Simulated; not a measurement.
CH4Si, SMILES `[CH][SiH3]` (charge 0, multiplicity 3).

Z-matrix (Å, degrees):
```
Si
H 1 1.4863
H 1 1.4895 2 108.75
H 1 1.4896 2 108.76 3 -118.06
C 1 1.8081 2 109.32 3 120.97
H 5 1.0783 1 157.59 2 178.97
```
Charge 0, spin multiplicity 3.

Frozen-core energies in cc-pVDZ from the program at a geometry from PBE0-D3(BJ)/def2-TZVP; the HF reference has <S^2> = 2.02 and the T1 diagnostic is 0.014.

```
level     energy (Ha)  difference from CCSDT(Q) (mHa)
--------  -----------  ------------------------------
HF         -329.03306                          237.58
MP2        -329.22205                           48.59
CCSD       -329.26454                            6.10
CCSD(T)    -329.26940                            1.24
CCSDT      -329.27042                            0.21
CCSDT(Q)   -329.27064                            0.00
```
